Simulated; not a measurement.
Question: Coulomb parameter of the 4f shell of the neodymium ion Nd3+ in the model configuration [Xe] 4f1.5 6p1.5, as a second difference U = [E(n + 0.5) + E(n - 0.5) - 2 E(n)] / (0.5)^2 with all orbitals relaxed. "Bare": the charge of the atom changes with n. "Screened": the 6p shell takes up the change at fixed total charge, which measures U(4f,4f) + U(6p,6p) - 2 U(4f,6p). All-electron calculation, scalar-relativistic Kohn-Sham, PBE, spin-unpolarised, spherical densities, point nucleus. Program: a radial shooting solver on a logarithmic mesh with Libxc functionals. Estimate both.

Answer: U(bare) = 19.835 eV, U(screened by 6p) = 9.855 eV, against the Slater integral F0(4f,4f) = 28.543 eV with frozen orbitals.

Cost: 5 timed runs behind this took 0.15 s of wall time each, on one thread (processor not recorded).
